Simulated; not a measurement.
One geometry of [Cr(NO)(CN)5]3- (CrC5N6O³⁻), several levels of theory.

```yaml
crystal:
  periodic: [false, false, false]
  atoms:
    - {symbol: Cr, position_ang: [-0.000656, -0.000107, 0.160225]}
    - {symbol: N, position_ang: [-0.008244, -0.002524, 1.827323]}
    - {symbol: O, position_ang: [-0.014079, -0.004774, 3.036931]}
    - {symbol: C, position_ang: [0.008691, 0.002483, -1.970004]}
    - {symbol: N, position_ang: [0.013916, 0.003938, -3.155963]}
    - {symbol: C, position_ang: [2.077111, 0.009701, 0.031206]}
    - {symbol: N, position_ang: [3.263992, 0.015211, 0.017856]}
    - {symbol: C, position_ang: [-2.077187, -0.009431, 0.012737]}
    - {symbol: N, position_ang: [-3.263902, -0.014887, -0.011226]}
    - {symbol: C, position_ang: [-0.009560, 2.077260, 0.024613]}
    - {symbol: N, position_ang: [-0.014902, 3.264094, 0.007479]}
    - {symbol: C, position_ang: [0.009596, -2.077089, 0.019416]}
    - {symbol: N, position_ang: [0.015214, -3.263875, -0.000593]}
basis:
  gaussian: {orbitals: def2-SVP, initial_orbitals: start.molden}
total_charge: -3
magnetization: {spin_polarized: true, initial_magnetization: 1}
hamiltonian: {xc: r2scan, dispersion: d4}
scf: {omitted_lower_state_checks: [starts]}
output: {forces: true, orbitals: {seedname: orbitals}}
```

The file start.molden holds the orbitals of an earlier run on this structure, at another level or in another basis.

```sh
$ dft run in.yaml --threads 6 --pin off --events-out ev --progress --plain --max-ram 7833MiB
```

Shortened log:

```
Functional definition: r2SCAN
2362 factors; their error is unknown
mean field evaluation 1: about -44562.6555 eV, gradient 4.1e0 eV
mean field evaluation 2: about -44562.8529 eV, gradient 3.6e-1 eV
mean field evaluation 4: about -44562.7895 eV, gradient 1.9e-1 eV
mean field evaluation 8: about -44562.7899 eV, gradient 4.9e-5 eV
mean field -44562.78989957 eV, -1637.6523230654 hartree, gradient 4.9e-5 eV, S^2 1.023180; 0 other end points of the search recorded, 0 dependent functions left out
reference -44562.78994301 eV, -1637.6523246616 hartree; 54, 53 occupied and 145, 146 virtual orbitals, 2362 factors
Total energy: -44562.97404979 eV, -1637.6590904612 hartree
Atom 0 at    -0.000656    -0.000107     0.160225 Å, force     0.001760     0.001030    -0.355468 eV/Å
Atom 1 at    -0.008244    -0.002524     1.827323 Å, force    -0.004849    -0.002521     0.890834 eV/Å
Atom 2 at    -0.014079    -0.004774     3.036931 Å, force     0.003012     0.001675    -0.531888 eV/Å
Atom 3 at     0.008691     0.002483    -1.970004 Å, force     0.004294     0.001185    -0.953986 eV/Å
Atom 4 at     0.013916     0.003938    -3.155963 Å, force    -0.003927    -0.001088     0.886372 eV/Å
Atom 5 at     2.077111     0.009701     0.031206 Å, force     1.026196     0.004692     0.006568 eV/Å
Atom 6 at     3.263992     0.015211     0.017856 Å, force    -0.930443    -0.004289     0.009937 eV/Å
Atom 7 at    -2.077187    -0.009431     0.012737 Å, force    -1.026268    -0.004857    -0.002777 eV/Å
Atom 8 at    -3.263902    -0.014887    -0.011226 Å, force     0.930377     0.004350     0.018344 eV/Å
Atom 9 at    -0.009560     2.077260     0.024613 Å, force    -0.004696     1.026213     0.003236 eV/Å
Atom 10 at    -0.014902     3.264094     0.007479 Å, force     0.004174    -0.930497     0.012944 eV/Å
Atom 11 at     0.009596    -2.077089     0.019416 Å, force     0.004800    -1.026155     0.000824 eV/Å
Atom 12 at     0.015214    -3.263875    -0.000593 Å, force    -0.004431     0.930262     0.015060 eV/Å
Dipole moment:    -0.004486    -0.001341     0.995571 e Å
Checks for a lower state left out: starts
```

Run time 9.5 s (6 threads of Intel Xeon on a shared host), peak host memory 0.58 GiB.

As the first input, with `hamiltonian: {xc: {name: r2SCANh}, dispersion: d4}`, `output: {orbitals: {seedname: orbitals}}` (abridged; 10 s):

```
Functional definition: r2SCANh
mean field -44560.74936865 eV, -1637.5773349371 hartree, gradient 7.8e-5 eV, S^2 1.325600
Total energy: -44560.94644981 eV, -1637.5845775362 hartree
Checks for a lower state left out: starts
```

As the first input, with `gaussian: {orbitals: def2-SVPD, initial_orbitals: start.molden}`, `hamiltonian: {xc: pbe, dispersion: d4}`, `output: {orbitals: {seedname: orbitals}}` (abridged; 8.5 s):

```
Functional definition: PBE
mean field -44550.60562451 eV, -1637.2045592158 hartree, gradient 1.5e-5 eV, S^2 0.801800
Total energy: -44551.24044431 eV, -1637.2278884131 hartree
Checks for a lower state left out: starts
```

First input, but with `hamiltonian: {xc: pbe, dispersion: d4}`, `output: {orbitals: {seedname: orbitals}}` (abridged; 4.7 s):

```
Functional definition: PBE
mean field -44548.07281296 eV, -1637.1114801082 hartree, gradient 5.5e-5 eV, S^2 0.802170
Total energy: -44548.70765055 eV, -1637.1348099590 hartree
Checks for a lower state left out: starts
```

Geometry: PBE-D4/def2-SVP.

A multiply charged anion in the gas phase is held together partly by the finite basis. At r2SCAN-D4/def2-SVP, r2SCANh-D4/def2-SVP the charge -3 doublet is spin-contaminated (final ⟨S²⟩ up to 1.33, 0.75 for a pure state). At r2SCAN-D4/def2-SVP, r2SCANh-D4/def2-SVP, PBE-D4/def2-SVPD, PBE-D4/def2-SVP the highest occupied level of the charge -3 doublet lies above zero (up to 6.49 eV). The electron is either unbound and held by the finite basis, or the level is raised by self-interaction error.
